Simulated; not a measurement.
Results of a calculation; reference values are marked as such.
Species: Cf9+. Configuration: [Rn] 5f3 (not the ground configuration).

Code: a radial shooting solver on a logarithmic mesh with Libxc functionals. Model: scalar-relativistic Kohn-Sham, PBEsol, spin-polarised, spherical densities, finite nucleus; open shells are filled with parallel spins first (spin-orbit coupling, left out, can overturn this in heavy ions); Fermi nuclear charge, rms radius 5.84 fm (estimated from 0.836 A^(1/3) + 0.57 fm).

Energy parts (eV):
| part | energy |
|---|---|
| total | -894836.92 |
| kinetic | 1081712.99 |
| electron-nucleus | -2278601.68 |
| Hartree | 316088.28 |
| exchange-correlation | -14036.52 |

Orbitals (lengths in bohr, moments of r in powers of bohr; r(max) is where P^2 peaks; r(90%) holds 90 % of the orbital's charge):
1s up: occ. 1; eigenvalue (eV) -135599.8; r(max) 0.007215; r(90%) 0.0231; <r^4> 1.390e-07
1s down: occ. 1; eigenvalue (eV) -135599.8; r(max) 0.007215; r(90%) 0.0231; <r^4> 1.390e-07
2s up: occ. 1; eigenvalue (eV) -26118.42; r(max) 0.04371; r(90%) 0.0815; <r^4> 0.00001842
2s down: occ. 1; eigenvalue (eV) -26118.39; r(max) 0.04371; r(90%) 0.0815; <r^4> 0.00001842
2p up: occ. 3; eigenvalue (eV) -21223.43; r(max) 0.03807; r(90%) 0.0809; <r^4> 0.00001795
2p down: occ. 3; eigenvalue (eV) -21223.40; r(max) 0.03807; r(90%) 0.0809; <r^4> 0.00001795
3s up: occ. 1; eigenvalue (eV) -6846.423; r(max) 0.1243; r(90%) 0.198; <r^4> 0.0006477
3s down: occ. 1; eigenvalue (eV) -6845.868; r(max) 0.1243; r(90%) 0.198; <r^4> 0.0006477
3p up: occ. 3; eigenvalue (eV) -5507.168; r(max) 0.1286; r(90%) 0.210; <r^4> 0.0008126
3p down: occ. 3; eigenvalue (eV) -5506.583; r(max) 0.1286; r(90%) 0.210; <r^4> 0.0008125
3d up: occ. 5; eigenvalue (eV) -4453.661; r(max) 0.1055; r(90%) 0.198; <r^4> 0.0006332
3d down: occ. 5; eigenvalue (eV) -4453.194; r(max) 0.1055; r(90%) 0.198; <r^4> 0.0006331
4s up: occ. 1; eigenvalue (eV) -1923.286; r(max) 0.2757; r(90%) 0.413; <r^4> 0.01265
4s down: occ. 1; eigenvalue (eV) -1922.920; r(max) 0.2757; r(90%) 0.413; <r^4> 0.01265
4p up: occ. 3; eigenvalue (eV) -1486.493; r(max) 0.2978; r(90%) 0.453; <r^4> 0.01815
4p down: occ. 3; eigenvalue (eV) -1486.173; r(max) 0.2978; r(90%) 0.453; <r^4> 0.01814
4d up: occ. 5; eigenvalue (eV) -1085.488; r(max) 0.3002; r(90%) 0.479; <r^4> 0.02235
4d down: occ. 5; eigenvalue (eV) -1085.128; r(max) 0.3002; r(90%) 0.479; <r^4> 0.02232
4f up: occ. 7; eigenvalue (eV) -675.2441; r(max) 0.2573; r(90%) 0.484; <r^4> 0.02314
4f down: occ. 7; eigenvalue (eV) -674.6966; r(max) 0.2573; r(90%) 0.484; <r^4> 0.02309
5s up: occ. 1; eigenvalue (eV) -558.4568; r(max) 0.5625; r(90%) 0.825; <r^4> 0.2048
5s down: occ. 1; eigenvalue (eV) -556.7170; r(max) 0.5620; r(90%) 0.824; <r^4> 0.2038
5p up: occ. 3; eigenvalue (eV) -417.6566; r(max) 0.6271; r(90%) 0.934; <r^4> 0.3348
5p down: occ. 3; eigenvalue (eV) -415.4939; r(max) 0.6263; r(90%) 0.933; <r^4> 0.3333
5d up: occ. 5; eigenvalue (eV) -279.0035; r(max) 0.6964; r(90%) 1.08; <r^4> 0.5933
5d down: occ. 5; eigenvalue (eV) -276.5610; r(max) 0.6952; r(90%) 1.08; <r^4> 0.5931
5f up: occ. 3; eigenvalue (eV) -147.0578; r(max) 0.8142; r(90%) 1.40; <r^4> 1.640
5f down: occ. 0; eigenvalue (eV) -144.6418; r(max) 0.8133; r(90%) 1.41; <r^4> 1.680
6s up: occ. 1; eigenvalue (eV) -190.1882; r(max) 1.126; r(90%) 1.64; <r^4> 3.234
6s down: occ. 1; eigenvalue (eV) -188.2925; r(max) 1.129; r(90%) 1.65; <r^4> 3.291
6p up: occ. 3; eigenvalue (eV) -147.9816; r(max) 1.299; r(90%) 1.91; <r^4> 5.855
6p down: occ. 3; eigenvalue (eV) -146.6240; r(max) 1.304; r(90%) 1.92; <r^4> 5.978

The highest occupied level is 6p down at -146.62 eV. The spin density at the nucleus is -10.80 e/bohr^3 (1s 0.05, 2s -2.90, 3s -16.77, 4s 14.24, 5s -57.56, 6s 52.14). Spin moment in Bohr magnetons: 3.

Cost: the calculation behind this took 0.26 s (wall time) on one thread (processor not recorded).
